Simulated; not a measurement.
`O=CS[SiH2]O` → `O=C[SiH](O)S`  (isomerisation)

Computed with an electronic-structure code on PBE0-D4/def2-TZVP structures; ΔE is electronic, products minus reactants. CCSD(T)/CBS is the MP2 limit (def2-TZVPP, def2-QZVPP) plus CCSD(T) − MP2 in def2-TZVPP, frozen cores. Functionals use def2-TZVPP. Each species was taken in one conformer, which may not be the lowest.

CCSD(T)/CBS gives +22.4 kJ/mol.

**Question.** Another level gave +34.3 kJ/mol. Which?
A. r2SCAN/def2-TZVPP
B. ωB97X-V/def2-TZVPP
C. MP2/def2-TZVPP
D. HF/def2-TZVPP

**Answer.** A. r2SCAN 34.3, ωB97X-V 24.2, HF/def2-TZVPP 15.2, MP2/def2-TZVPP 29.1 kJ/mol.

Largest T1 diagnostic among the species: 0.016.

In def2-TZVPP, CCSD(T) changes the Hartree–Fock value by +7.9 kJ/mol (the triples alone add +4.5 kJ/mol) and MP2 changes it by +13.9 kJ/mol. From PBE to PBE0 (25 % exact exchange), in def2-TZVPP and without D4, ΔE moves by −4.7 kJ/mol.

CCSD(T)/CBS has its own doubt, a few kJ/mol and more with outer-core shells, so smaller differences from it don't rank the levels.

Wall-clock times of runs on species here (9 atoms): PBE0-D4/def2-TZVPP single point (2 runs), 2 to 4.6 s each; CCSD(T)/def2-TZVPP single point (2 runs), 59 s to 2.8 min each. They ran on 4 threads of Arm Neoverse N1 or Intel Xeon Platinum 8488C. The hosts were shared with other jobs. The program was a development build.
